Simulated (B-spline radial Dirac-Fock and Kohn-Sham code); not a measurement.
**Es²⁺ 4p1/2: cross section and angular parameters**

System: Es²⁺, configuration [Rn] 5f11; threshold 1689.5 eV (orbital energy of the model). Model: Dirac-Hartree-Slater photoionisation with a Latter tail; cross sections with all multipoles, angular parameters from the dipole term and its interference with E2. Program: a radial finite-basis atomic code.

Input file task.json (cfg lists n, l and occupation; rrms is the nuclear radius in fm):

```json
{"items": [{
  "Z": 99,
  "q": 2,
  "cfg": [[1, 0, 2], [2, 0, 2], [2, 1, 6], [3, 0, 2], [3, 1, 6], [3, 2, 10], [4, 0, 2], [4, 1, 6], [4, 2, 10], [4, 3, 14], [5, 0, 2], [5, 1, 6], [5, 2, 10], [5, 3, 11], [6, 0, 2], [6, 1, 6]],
  "A": 252,
  "rrms": 5.8505,
  "do": "xps",
  "hv": [200.0, 241.0, 292.0, 296.0, 356.0, 361.0, 369.0, 416.0, 600, 631.0, 747.0, 800, 1020.0, 1100.0, 1240.0, 1430.0, 1850.0, 2000.0, 3540.0, 4000, 4620.0, 4800.0, 5414.7, 7330.0, 7500.0, 8047.8, 8970.0, 9251.7, 12000, 15000]
}]}
```

Command: `python xray2_run.py task.json out`

| hν (eV) | σ (kb) | β | γ | δ |
| --- | --- | --- | --- | --- |
| 1850 | 15.6 | -0.096 | -0.247 | 0.306 |
| 2000 | 15.4 | 0.341 | 0.301 | 0.213 |
| 3540 | 10.7 | 1.438 | 0.692 | -0.001 |
| 4000 | 9.38 | 1.516 | 0.546 | -0.009 |
| 4620 | 7.88 | 1.582 | 0.376 | -0.013 |
| 4800 | 7.50 | 1.595 | 0.333 | -0.014 |
| 5414.7 | 6.40 | 1.630 | 0.215 | -0.016 |
| 7330 | 4.14 | 1.675 | 0.035 | -0.016 |
| 7500 | 4.00 | 1.677 | 0.029 | -0.016 |
| 8047.8 | 3.57 | 1.680 | 0.018 | -0.015 |
| 8970 | ? | ? | ? | ? |
| 9251.7 | 2.82 | 1.680 | 0.029 | -0.014 |
| 12000 | 1.77 | 1.665 | 0.159 | -0.011 |
| 15000 | 1.16 | 1.641 | 0.375 | -0.007 |

Problem. Give the values at 8970 eV.

Solution. σ = 2.97 kb, β = 1.680, γ = 0.023, δ = -0.015.

Values without a named source are computed, but for edge energies of neutral atoms, which are taken from tables.
